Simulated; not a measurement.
Relaxation path of C2H6F2Si (intended: SMILES C[Si](C)(F)F) (bond Si2-F4 stretched by 0.9 A). Calculation: PBE0/def2-TZVP, restricted.

SMILES: C[Si](C)(F)F
```xyz
11

C      1.4218    -0.6481    -0.2165
Si     0.0349     0.5967    -0.3230
C     -1.5173    -0.1375     0.4090
F      0.6848     2.7261     0.9929
F     -0.2395     0.9956    -1.9382
H      1.1427    -1.5615    -0.7808
H      2.3443    -0.2118    -0.6514
H      1.6020    -0.9105     0.8462
H     -2.3416     0.6022     0.3457
H     -1.7958    -1.0511    -0.1555
H     -1.3365    -0.4001     1.4715
```
Charge 0, spin multiplicity 1.

Energy above the end point at the optimiser's evaluations (trial steps that it rejected included):

(evaluation, kcal/mol): (1, 98.51); (2, 74.49); (3, 48.36); (4, 23.01); (5, 3.18); (6, 0.76); (7, 0.18); (8, 0.01); (9, 0.00)

Distances along the way (Å):

```tsv
evaluation	Si2–F4	Si2–F5	C1–Si2
1	2.59	1.69	1.87
2	2.35	1.65	1.86
4	1.90	1.62	1.86
5	1.62	1.62	1.87
7	1.60	1.60	1.85
9	1.60	1.60	1.85
```

Outcome: the intended bonds are there; minimum (C2v).
